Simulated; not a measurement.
The thorium ion Th15+, configuration [Xe] 4f14 5d7 (the NIST ground configuration). Method: scalar-relativistic Kohn-Sham, PBE, spin-unpolarised, spherical densities, point nucleus; computed with a radial shooting solver on a logarithmic mesh with Libxc functionals.

Unscreened Slater integrals over Kohn-Sham orbitals (eV).

integral,value
"F0(5d,5d)",28.318
"F2(5d,5d)",15.166
"F4(5d,5d)",10.425
"F0(5d,5p)",29.983
"F2(5d,5p)",15.872
"G1(5d,5p)",19.840
"G3(5d,5p)",12.602
"F0(5d,5s)",31.173
"G2(5d,5s)",14.133
"F0(5d,4f)",35.545
"F2(5d,4f)",10.048
"F4(5d,4f)",4.9724
"G1(5d,4f)",2.9337
"G3(5d,4f)",3.0796
"G5(5d,4f)",2.5739
"F0(5p,5p)",32.101
"F2(5p,5p)",17.405
"F0(5p,5s)",33.677
"G1(5p,5s)",22.485
"F0(5p,4f)",39.374
"F2(5p,4f)",12.523
"G2(5p,4f)",3.9732
"G4(5p,4f)",3.6323
"F0(5s,5s)",35.632
"F0(5s,4f)",42.871
"G3(5s,4f)",5.0884
"F0(4f,4f)",67.213
"F2(4f,4f)",34.576
"F4(4f,4f)",22.304
"F6(4f,4f)",16.234

Derived for the open shells (J is the average intra-shell exchange parameter used in DFT+U). 5d: Racah B = F2/49 - 5 F4/441 = 0.1913 eV, C = 35 F4/441 = 0.8274 eV, C/B = 4.32, F4/F2 = 0.687, J = (F2 + F4)/14 = 1.828 eV.

Time and hardware: the calculation behind this took 0.17 s of wall time on one thread (processor not recorded).
